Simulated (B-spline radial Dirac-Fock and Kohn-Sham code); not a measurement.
# X-ray scattering factor of Am

System: atomic americium, configuration [Rn] 5f5 6d2 7s2 (an excited configuration).

Model: relativistic Hartree-Fock (Dirac-Fock) wave functions, averaged over the configuration. Program: a radial atomic solver. f₀ is the Fourier transform of the spherical electron density, S the Waller-Hartree incoherent function, and s = sin θ/λ.

| s (Å⁻¹) | f₀ | S |
| --- | --- | --- |
| 0 | 95.000 | 0.000 |
| 0.07 | 91.757 | 3.772 |
| 0.08 | 90.923 | 4.532 |
| 0.1 | 89.138 | 5.996 |
| 0.12 | 87.272 | 7.391 |
| 0.15 | 84.433 | 9.416 |
| 0.17 | 82.550 | 10.736 |
| 0.21 | 78.848 | 13.268 |
| 0.25 | 75.264 | 15.634 |
| 0.3 | 71.011 | 18.419 |
| 0.37 | 65.590 | 22.073 |
| 0.44 | 60.825 | 25.368 |
| 0.53 | 55.533 | 29.104 |
| 0.64 | 50.035 | 33.231 |
| 0.77 | 44.563 | 37.722 |
| 0.93 | 39.027 | 42.694 |
| 1.12 | 33.746 | 47.800 |
| 1.34 | 28.786 | 52.558 |
| 1.62 | 23.673 | 57.274 |
| 1.95 | 19.183 | 61.889 |
| 2.34 | 15.806 | 66.642 |
| 2.82 | 13.413 | 71.592 |
| 3.4 | 11.348 | 76.145 |

f₀ starts at the number of electrons, 95, and has fallen to half at s ≈ 0.70 Å⁻¹. The sum of ⟨r²⟩ over the electrons is 103.6 bohr². It fixes the forward electron scattering factor, f_e(0) = (a₀/3)Σ⟨r²⟩ = 18.281 Å.

Values without a named source are computed, but for edge energies of neutral atoms, which are taken from tables.
